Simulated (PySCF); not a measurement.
Species: C₆H₈NP.
Bonds: C1–C2, C2–C3 (aromatic), C3–N4 (aromatic), N4–P5 (aromatic), P5–C6 (aromatic), C6–C7, C6–C8 (aromatic), C2–C8 (aromatic). Hydrogens: H9, H10, H11 on C1; H12 on C3; H13, H14, H15 on C7; H16 on C8.

Computed by this run: PySCF, PBE0-D3(BJ)/def2-SVP geometry optimisation, gas phase; density fitting, grid level 1; the optimiser is geomeTRIC in internal coordinates, started from a GFN2-xTB structure.

Step 0: E = -17109.9246 eV
```
atom  x, y, z in Å  |  force x, y, z in eV/Å
C1     -2.1953   -1.0231    0.0823    0.325   0.328  -0.046
C2     -1.0830   -0.0386   -0.1067   -0.124  -0.491   0.103
C3     -1.3659    1.2699   -0.4811   -0.121   0.308  -0.099
N4     -0.4895    2.2326   -0.6515   -0.672   0.435  -0.179
P5      1.1043    2.1036   -0.4594    1.191  -0.254   0.208
C6      1.3267    0.4207    0.0093    0.372   0.418  -0.070
C7      2.7070   -0.1013    0.2754   -0.443   0.195  -0.119
C8      0.2371   -0.4230    0.1235   -0.184   0.129  -0.049
H9     -1.8643   -2.0333   -0.1497    0.050  -0.389  -0.076
H10    -2.5304   -1.0083    1.1206   -0.189  -0.066   0.366
H11    -3.0454   -0.7736   -0.5482   -0.362   0.033  -0.209
H12    -2.4001    1.5554   -0.6546   -0.555  -0.031  -0.064
H13     3.4195    0.7164    0.3484    0.395   0.263   0.044
H14     2.7317   -0.6755    1.2009    0.076  -0.201   0.344
H15     3.0226   -0.7592   -0.5351    0.188  -0.247  -0.273
H16     0.4173   -1.4537    0.4144    0.054  -0.429   0.120
```

Problem. Estimate the geometry and energy of step 1. (The exact step hangs on the optimiser's Hessian estimate; all steps are aligned on step 0, rigid shifts and turns removed.)

Solution. E = -17109.9911 eV, largest force 0.108 eV/Å
```
atom  x, y, z in Å  |  force x, y, z in eV/Å
C1     -2.2068   -1.0200    0.0807   -0.045  -0.075   0.021
C2     -1.0882   -0.0415   -0.1041    0.000   0.065  -0.031
C3     -1.3765    1.2837   -0.4896   -0.055  -0.062   0.026
N4     -0.5005    2.2518   -0.6407   -0.020   0.080  -0.010
P5      1.1263    2.1076   -0.4203    0.059   0.012  -0.015
C6      1.3410    0.4306    0.0147   -0.062   0.009   0.006
C7      2.7229   -0.0957    0.2679    0.078  -0.021   0.031
C8      0.2354   -0.4189    0.1255    0.057  -0.088   0.027
H9     -1.8870   -2.0482   -0.1466   -0.015   0.026   0.003
H10    -2.5661   -1.0129    1.1247    0.003  -0.003  -0.028
H11    -3.0673   -0.7768   -0.5606    0.022   0.000   0.014
H12    -2.4328    1.5371   -0.6787    0.022   0.012  -0.008
H13     3.4659    0.7158    0.3177   -0.020  -0.025  -0.012
H14     2.7690   -0.6558    1.2165    0.004   0.017  -0.025
H15     3.0381   -0.7842   -0.5348   -0.017   0.014   0.018
H16     0.4191   -1.4636    0.4163   -0.011   0.038  -0.017
```

The energy changes by -0.0665 eV. The first-order estimate −F·Δx gives -0.1363 eV and the mean of the old and new forces, exact on a quadratic surface, -0.0674 eV. The step makes an angle of 60° with the force vector and moves no atom by more than 0.056 Å.

The cost below is that of the whole optimisation. Time: 84 s wall; peak memory 0.63 GiB. Hardware: one thread, Intel Xeon Platinum 8375C at 2.90 GHz (x86_64), shared host with 96 logical CPUs at a one-minute load of 18.
